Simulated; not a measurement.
Program: an electronic-structure code.

The input (input.yaml):

```yaml
crystal:
  periodic: [false, false, false]
  atoms:
    - { symbol: O, position_ang: [-0.746565, -0.45336, 2.09369] }
    - { symbol: C, position_ang: [-0.224708, -0.295802, 0.87847] }
    - { symbol: "N", position_ang: [0.718834, -1.056061, 0.347895] }
    - { symbol: Al, position_ang: [0.238184, 0.243374, -0.835321] }
    - { symbol: O, position_ang: [0.427727, 0.979296, -2.357036] }
    - { symbol: H, position_ang: [-0.273537, -1.239497, 2.474031] }
    - { symbol: H, position_ang: [-0.078834, 1.754149, -2.64743] }
basis:
  gaussian: { orbitals: def2-SVP }
hamiltonian:
  xc: pbe
md:
  timestep: 1.0
  n_steps: 25
  ensemble: nvt_langevin
  temperature: 100000.0
  initial_velocities: maxwell_boltzmann
  seed: 512550
  friction: 0.001
scf:
  lower_state_search: "off"
```

Command:

```bash
$ dft run input.yaml --threads 1 --pin off --max-ram 2048MiB --backend cpu --events-out ev --progress --plain --runs-dir out
```

Q: Is this a sound run?

A: The starting temperature is far beyond what bonds survive. The program accepted the input, but its numbers aren't properties of this system. The run went to its last step.

```
md step     0: t =     0.00 fs  T = 85714.3 K  F+E_penalty+E_count = -13232.40049242 eV  E_kin = 77.555999 eV  (19 SCF iters)
md step     1: t =     1.00 fs  T = 82861.5 K  F+E_penalty+E_count = -13230.44809632 eV  E_kin = 74.974761 eV  (27 SCF iters)
md step     2: t =     2.00 fs  T = 79325.7 K  F+E_penalty+E_count = -13227.00370552 eV  E_kin = 71.775481 eV  (30 SCF iters)
md step     3: t =     3.00 fs  T = 77661.9 K  F+E_penalty+E_count = -13224.09238992 eV  E_kin = 70.270004 eV  (30 SCF iters)
md step     4: t =     4.00 fs  T = 74251.6 K  F+E_penalty+E_count = -13222.63092463 eV  E_kin = 67.184333 eV  (31 SCF iters)
md step     5: t =     5.00 fs  T = 75441.8 K  F+E_penalty+E_count = -13221.89686137 eV  E_kin = 68.261226 eV  (32 SCF iters)
md step     6: t =     6.00 fs  T = 72430.4 K  F+E_penalty+E_count = -13221.46305304 eV  E_kin = 65.536475 eV  (33 SCF iters)
md step     7: t =     7.00 fs  T = 74123.1 K  F+E_penalty+E_count = -13221.66177729 eV  E_kin = 67.068106 eV  (41 SCF iters)
md step     8: t =     8.00 fs  T = 74378.3 K  F+E_penalty+E_count = -13222.19131068 eV  E_kin = 67.298935 eV  (68 SCF iters)
md step     9: t =     9.00 fs  T = 74684.7 K  F+E_penalty+E_count = -13222.41505361 eV  E_kin = 67.576236 eV  (55 SCF iters)
md step    10: t =    10.00 fs  T = 70129.8 K  F+E_penalty+E_count = -13222.14320749 eV  E_kin = 63.454872 eV  (44 SCF iters)
md step    11: t =    11.00 fs  T = 70524.5 K  F+E_penalty+E_count = -13221.46964944 eV  E_kin = 63.811968 eV  (43 SCF iters)
md step    12: t =    12.00 fs  T = 72250.7 K  F+E_penalty+E_count = -13220.57274452 eV  E_kin = 65.373916 eV  (40 SCF iters)
md step    13: t =    13.00 fs  T = 71723.4 K  F+E_penalty+E_count = -13220.17702402 eV  E_kin = 64.896771 eV  (36 SCF iters)
md step    14: t =    14.00 fs  T = 73814.7 K  F+E_penalty+E_count = -13220.11090714 eV  E_kin = 66.789043 eV  (45 SCF iters)
md step    15: t =    15.00 fs  T = 73059.2 K  F+E_penalty+E_count = -13219.70384197 eV  E_kin = 66.105403 eV  (49 SCF iters)
md step    16: t =    16.00 fs  T = 75373.2 K  F+E_penalty+E_count = -13218.90302317 eV  E_kin = 68.199151 eV  (55 SCF iters)
md step    17: t =    17.00 fs  T = 75164.4 K  F+E_penalty+E_count = -13217.96127840 eV  E_kin = 68.010231 eV  (56 SCF iters)
md step    18: t =    18.00 fs  T = 73147.2 K  F+E_penalty+E_count = -13217.08994069 eV  E_kin = 66.185091 eV  (54 SCF iters)
md step    19: t =    19.00 fs  T = 71060.6 K  F+E_penalty+E_count = -13216.40778576 eV  E_kin = 64.297019 eV  (46 SCF iters)
md step    20: t =    20.00 fs  T = 66964.1 K  F+E_penalty+E_count = -13215.82973925 eV  E_kin = 60.590473 eV  (43 SCF iters)
md step    21: t =    21.00 fs  T = 66428.6 K  F+E_penalty+E_count = -13215.16948391 eV  E_kin = 60.105940 eV  (51 SCF iters)
md step    22: t =    22.00 fs  T = 65902.0 K  F+E_penalty+E_count = -13214.76427578 eV  E_kin = 59.629442 eV  (46 SCF iters)
md step    23: t =    23.00 fs  T = 64629.6 K  F+E_penalty+E_count = -13214.67870184 eV  E_kin = 58.478136 eV  (50 SCF iters)
md step    24: t =    24.00 fs  T = 63388.0 K  F+E_penalty+E_count = -13214.69751705 eV  E_kin = 57.354757 eV  (50 SCF iters)
md step    25: t =    25.00 fs  T = 63878.2 K  F+E_penalty+E_count = -13214.77180813 eV  E_kin = 57.798237 eV  (52 SCF iters)
Total energy: -13214.77184876 eV, -485.6339081479 hartree
Atom 0 at    -2.866309     0.020622     0.703432 Å, force     1.416616    12.559606     1.870160 eV/Å
Atom 1 at    -2.713948     1.408319     0.911877 Å, force    -1.372736   -12.569867    -1.864102 eV/Å
Atom 2 at     0.684462    -0.528606     3.276710 Å, force     0.466156     0.126349    -1.507160 eV/Å
Atom 3 at     1.577966    -0.284456     0.358465 Å, force    -0.494819    -0.095728     1.423005 eV/Å
Atom 4 at     2.561014     0.125616    -5.392817 Å, force     0.640071    -0.285683     2.117986 eV/Å
Atom 5 at     3.333977     0.219046    -3.538532 Å, force    -0.108298     0.183317    -0.464071 eV/Å
Atom 6 at     2.830499    -0.209055    -4.210098 Å, force    -0.546990     0.082005    -1.575818 eV/Å
Dipole moment:     0.015569    -0.010088     0.658933 e Å
```

The PBE/def2-SVP dynamics run behind this (7 atoms in its input) took 48 s of wall time on one thread of Arm Neoverse V1, with a peak memory of 0.12 GiB. The host was shared with other jobs. The program was a development build.
